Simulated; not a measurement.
Species: Tm L. Configuration: [Ne] 3s2 3p5 3d3 (not the ground configuration).

Method: scalar-relativistic Kohn-Sham, BP86, spin-polarised, spherical densities, finite nucleus; open shells are filled with parallel spins first (spin-orbit coupling, left out, can overturn this in heavy ions); Fermi nuclear charge, rms radius 5.2256 fm; computed with a radial shooting solver on a logarithmic mesh with Libxc functionals.

Energy parts (eV):
total: -309371.23
kinetic: 340677.61
electron-nucleus: -687837.90
Hartree: 42541.10
exchange-correlation: -4752.03

Orbitals (lengths in bohr, moments of r in powers of bohr):
| orbital | occ. | eigenvalue (eV) | <1/r> | <r^4> |
|---|---|---|---|---|
| 1s up | 1 | -62458.49 | 79.08 | 8.070e-07 |
| 1s down | 1 | -62455.17 | 79.08 | 8.068e-07 |
| 2s up | 1 | -13089.11 | 18.56 | 0.0001202 |
| 2s down | 1 | -13071.93 | 18.58 | 0.0001198 |
| 2p up | 3 | -11937.48 | 17.08 | 0.00009089 |
| 2p down | 3 | -11922.62 | 17.09 | 0.00009048 |
| 3s up | 1 | -4952.484 | 7.326 | 0.003551 |
| 3s down | 1 | -4927.961 | 7.303 | 0.003580 |
| 3p up | 3 | -4604.815 | 6.878 | 0.003520 |
| 3p down | 2 | -4579.779 | 6.856 | 0.003555 |
| 3d up | 3 | -4242.329 | 6.529 | 0.002394 |
| 3d down | 0 | -4213.828 | 6.520 | 0.002423 |

The highest occupied level is 3d up at -4242.3 eV. The electron density at the nucleus is 1.002e+06 e/bohr^3 (large components only). Summed over all electrons, <r^2> = 0.5119 bohr^2, which gives a Langevin (diamagnetic) susceptibility term of -0.405 x 10^-6 cm^3/mol. The density falls to 0.001 e/bohr^3 at r = 0.64 bohr. Spin moment in Bohr magnetons: 4.

Timing: the calculation behind this took 0.17 s on one thread (processor not recorded).
